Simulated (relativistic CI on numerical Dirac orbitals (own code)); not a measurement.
## Energy levels of Ra¹⁶⁺

These numbers are calculated, not measured: Dirac-Coulomb-Breit CI, separate exchange-only KLI orbitals for each configuration, a model potential for QED, unscaled Slater integrals (own radial code, finite nucleus).

Configurations in the expansion (outside the closed core [Kr] 4d10 4f14): 5s²5p⁶5d⁴, 5s²5p⁶5d³5f, 5s²5p⁵5d⁵, 5s²5p⁶5d³6s, 5s²5p⁶5d³5g, 5s²5p⁶5d³6p, 5s5p⁶5d⁵, 5s²5p⁶5d²5f6s, 5s²5p⁶5d²6s6p, 5s²5p⁶5d³6d, 5s5p⁶5d⁴5f, 5s²5p⁶5d²6s², 5s²5p⁶5d5f6s², 5s²5p⁶5d5g6s², 5s²5p⁶5d6s²6p, 5p⁶5d⁶, 5p⁵5d⁷. Double excitations out of closed p, d and f shells are left out; levels of such configurations are missing from the list, as are those of other unlisted configurations, and high levels can miss mixing partners.

The lowest level is 5s²5p⁶5d⁴ ³P0, with 55 % of that term; Hund's rules for 5s²5p⁶5d⁴ give ⁵D with J = 0, of which the calculation keeps J, while another term leads.

```tsv
No.	Configuration	Term	J	E (eV)	%	Next component (%)	Lifetime (s)	jj configuration (%)
1	5s²5p⁶5d⁴	³P	0	0.0000	55	35 ⁵D		5d3/2^4 (96)
2	5s²5p⁶5d⁴	⁵D	1	5.0362	67	33 ³P	5.23e-04	5d3/2^3 5d5/2 (96)
3	5s²5p⁶5d⁴	⁵D	2	7.4337	61	11 ³F	4.80e-03	5d3/2^3 5d5/2 (75)
4	5s²5p⁶5d⁴	³F	4	7.7860	30	22 ³H		5d3/2^3 5d5/2 (95)
5	5s²5p⁶5d⁴	⁵D	3	8.3457	38	25 ³F	1.03e-01	5d3/2^3 5d5/2 (80)
6	5s²5p⁶5d⁴	⁵D	0	12.1008	61	20 ¹S	1.37e-04	5d3/2^2 5d5/2^2 (94)
7	5s²5p⁶5d⁴	⁵D	4	12.7427	42	40 ³H	4.91e-04	5d3/2^2 5d5/2^2 (92)
8	5s²5p⁶5d⁴	³F	2	12.8566	30	29 ⁵D	2.34e-04	5d3/2^2 5d5/2^2 (79)
9	5s²5p⁶5d⁴	³G	3	13.1352	45	40 ⁵D	4.36e-04	5d3/2^2 5d5/2^2 (79)
10	5s²5p⁶5d⁴	³H	5	14.1813	69	31 ³G	8.17e-04	5d3/2^2 5d5/2^2 (100)
11	5s²5p⁶5d⁴	³P	1	14.5953	50	32 ³D	3.06e-04	5d3/2^2 5d5/2^2 (90)
12	5s²5p⁶5d⁴	³H	6	14.9338	54	46 ¹I	4.10e-01	5d3/2^2 5d5/2^2 (98)
13	5s²5p⁶5d⁴	³G	4	15.7452	60	35 ¹G	1.76e-03	5d3/2^2 5d5/2^2 (96)
14	5s²5p⁶5d⁴	³F	3	15.7835	43	32 ³D	5.23e-04	5d3/2^2 5d5/2^2 (91)
15	5s²5p⁶5d⁴	³D	2	15.9172	37	30 ³P	1.30e-03	5d3/2^2 5d5/2^2 (93)
16	5s²5p⁶5d⁴	³F	2	18.4339	42	30 ³P	1.99e-04	5d3/2^2 5d5/2^2 (87)
17	5s²5p⁶5d⁴	³F	4	18.7274	51	26 ⁵D	3.20e-04	5d3/2^2 5d5/2^2 (54)
18	5s²5p⁶5d⁴	³F	3	20.2939	47	19 ⁵D	1.42e-04	5d3/2 5d5/2^3 (92)
19	5s²5p⁶5d⁴	¹G	4	20.7748	36	34 ³F	2.19e-04	5d3/2 5d5/2^3 (53)
20	5s²5p⁶5d⁴	³D	1	21.2741	63	24 ³P	1.07e-04	5d3/2 5d5/2^3 (92)
21	5s²5p⁶5d⁴	³P	2	21.3176	51	24 ¹D	1.23e-03	5d3/2^2 5d5/2^2 (78)
22	5s²5p⁶5d⁴	³G	5	21.4590	69	31 ³H	3.04e-04	5d3/2 5d5/2^3 (100)
23	5s²5p⁶5d⁴	¹I	6	21.8165	54	46 ³H	3.33e-04	5d3/2 5d5/2^3 (98)
24	5s²5p⁶5d⁴	³P	0	22.6746	54	45 ¹S	2.24e-04	5d3/2 5d5/2^3 (69)
25	5s²5p⁶5d⁴	³F	2	23.2266	56	36 ³P	1.53e-04	5d3/2 5d5/2^3 (79)
26	5s²5p⁶5d⁴	¹F	3	23.5701	40	34 ³D	2.16e-04	5d3/2 5d5/2^3 (95)
27	5s²5p⁶5d⁴	¹S	0	26.2640	60	36 ³P	3.46e-04	5d3/2^2 5d5/2^2 (57)
28	5s²5p⁶5d⁴	³F	3	26.3360	68	29 ¹F	2.65e-04	5d3/2 5d5/2^3 (99)
29	5s²5p⁶5d⁴	³P	1	26.3379	93	5 ³D	1.63e-04	5d3/2 5d5/2^3 (97)
30	5s²5p⁶5d⁴	¹G	4	26.8140	75	18 ³F	1.66e-04	5d3/2 5d5/2^3 (89)
31	5s²5p⁶5d⁴	¹D	2	27.3054	62	25 ³P	1.99e-04	5d3/2 5d5/2^3 (63)
32	5s²5p⁶5d⁴	³F	4	29.0950	51	21 ¹G	9.62e-05	5d5/2^4 (89)
33	5s²5p⁶5d⁴	¹D	2	31.7438	53	20 ³D	9.30e-05	5d5/2^4 (70)
34	5s²5p⁶5d⁴	¹S	0	37.1962	64	35 ³P	6.02e-05	5d5/2^4 (76)
35	5s²5p⁶5d³6s	⁵F	1	84.2912	63	29 ³D	2.58e-07	5d3/2^3 6s (90)
36	5s²5p⁶5d³6s	⁵F	2	85.1083	37	22 ³D	1.79e-07	5d3/2^3 6s (91)
37	5s²5p⁵5d⁵	⁷P°	4	87.6218	44	34 ⁵D°	1.24e-09	5p3/2^3 5d5/2 (60)
38	5s²5p⁶5d³6s	⁵F	3	89.8357	77	11 ³F	2.27e-07	5d3/2^2 5d5/2 6s (94)
39	5s²5p⁵5d⁵	³P°	2	90.2699	23	20 ⁵P°	5.07e-10	5p3/2^3 5d5/2 (86)
40	5s²5p⁶5d³6s	⁵F	2	90.3342	50	18 ³F	1.88e-07	5d3/2^2 5d5/2 6s (89)
41	5s²5p⁶5d³6s	⁵P	1	91.5748	47	35 ³P	2.15e-07	5d3/2^2 5d5/2 6s (95)
42	5s²5p⁶5d³6s	⁵F	4	91.7155	50	34 ³G	2.20e-07	5d3/2^2 5d5/2 6s (86)
43	5s²5p⁶5d³6s	³F	2	91.7997	44	34 ⁵P	1.43e-07	5d3/2^2 5d5/2 6s (99)
44	5s²5p⁵5d⁵	⁵P°	3	91.8389	36	25 ⁷P°	4.39e-10	5p3/2^3 5d5/2 (61)
45	5s²5p⁶5d³6s	³G	5	92.3385	43	24 ⁵F	1.88e-07	5d3/2^2 5d5/2 6s (93)
46	5s²5p⁶5d³6s	³G	3	92.7875	49	41 ³F	1.49e-07	5d3/2^2 5d5/2 6s (94)
47	5s²5p⁵5d⁵	⁷P°	4	93.0543	33	17 ³F°	1.00e-09	5p3/2^3 5d3/2^3 5d5/2^2 (47)
48	5s²5p⁶5d³6s	³P	1	93.0830	34	33 ¹P	1.37e-07	5d3/2^2 5d5/2 6s (92)
49	5s²5p⁶5d³6s	³H	4	93.1788	42	32 ¹G	1.48e-07	5d3/2^2 5d5/2 6s (97)
50	5s²5p⁶5d³6s	³P	0	93.6422	100		1.43e-07	5d3/2^2 5d5/2 6s (99)
51	5s²5p⁵5d⁵	³D°	1	94.0370	29	23 ⁵F°	5.53e-11	5p3/2^3 5d5/2 (54)
52	5s²5p⁵5d⁵	³F°	3	94.8079	22	20 ⁵G°	5.61e-10	5p3/2^3 5d3/2^3 5d5/2^2 (71)
53	5s²5p⁵5d⁵	⁵F°	5	95.1191	38	33 ⁵G°	8.94e-10	5p3/2^3 5d3/2^3 5d5/2^2 (90)
54	5s²5p⁵5d⁵	⁵G°	6	95.3993	49	23 ³H°	1.96e-09	5p3/2^3 5d3/2^3 5d5/2^2 (84)
55	5s²5p⁵5d⁵	³F°	2	95.4171	19	19 ⁵P°	2.12e-10	5p3/2^3 5d3/2^3 5d5/2^2 (84)
56	5s²5p⁵5d⁵	⁵P°	1	95.5262	56	22 ³P°	8.05e-10	5p3/2^3 5d3/2^3 5d5/2^2 (83)
57	5s²5p⁵5d⁵	⁵D°	3	95.7961	34	23 ⁵F°	2.51e-10	5p3/2^3 5d3/2^3 5d5/2^2 (82)
58	5s²5p⁶5d³6s	⁵P	3	95.8839	67	22 ³D	1.93e-07	5d3/2^2 5d5/2 6s (70)
59	5s²5p⁵5d⁵	³F°	4	96.2227	36	26 ⁵G°	7.24e-10	5p3/2^3 5d3/2^3 5d5/2^2 (81)
60	5s²5p⁵5d⁵	³P°	2	96.6410	21	16 ⁵D°	2.76e-10	5p3/2^3 5d3/2^3 5d5/2^2 (78)
61	5s²5p⁵5d⁵	⁵H°	7	97.1615	56	33 ³I°	3.38e-09	5p3/2^3 5d3/2^3 5d5/2^2 (86)
62	5s²5p⁶5d³6s	⁵F	4	97.4740	42	27 ³G	1.78e-07	5d3/2 5d5/2^2 6s (86)
63	5s²5p⁵5d⁵	⁵F°	4	97.5284	18	18 ³F°	3.44e-10	5p3/2^3 5d3/2^3 5d5/2^2 (81)
64	5s²5p⁶5d³6s	³P	2	97.5301	40	24 ³F	1.28e-07	5d3/2^2 5d5/2 6s (84)
65	5s²5p⁶5d³6s	⁵F	5	98.0080	51	37 ³H	1.94e-07	5d3/2 5d5/2^2 6s (87)
66	5s²5p⁵5d⁵	³G°	5	98.0765	23	16 ⁵G°	2.75e-10	5p3/2^3 5d3/2^3 5d5/2^2 (71)
67	5s²5p⁶5d³6s	³F	3	98.1772	45	37 ³G	1.43e-07	5d3/2 5d5/2^2 6s (95)
68	5s²5p⁵5d⁵	³F°	3	98.2270	31	12 ⁵D°	5.65e-10	5p3/2^3 5d3/2^3 5d5/2^2 (63)
69	5s²5p⁵5d⁵	⁵F°	2	99.1284	26	14 ⁵P°	1.29e-10	5p3/2^3 5d3/2^3 5d5/2^2 (53)
70	5s²5p⁶5d³6s	³F	4	99.3025	51	38 ³H	1.31e-07	5d3/2 5d5/2^2 6s (98)
```

Energies count from the lowest computed level; ° marks odd parity; lifetimes are radiative, by E1, M1, E2, M2, E3 decay to levels of this space only; some are left blank where a channel outside the calculation adds to the decay or the decay crosses a small, uncertain gap. Filled j subshells are mostly left out of the jj labels.

The mean weight of the leading LS term, summed over parents, in these 70 levels is 48 %, and that of the leading jj configuration (from the same eigenvectors) 83 %, so jj coupling describes them better and the LS labels are nominal.

At this charge energies of transitions that change n are usually good to better than 1 %, and those within a shell (Δn = 0) to a few per cent. Terms inside the open d or f shell come out 10 to 20 % too wide with unscaled integrals.

LS names give the leading component of a level, which can be under half, so a name can repeat, a term be missing and a line seem to break the LS rules.

Timing: the run behind this needed 3.9 s of wall time on one thread of Arm Neoverse N1. The host was shared with other jobs.
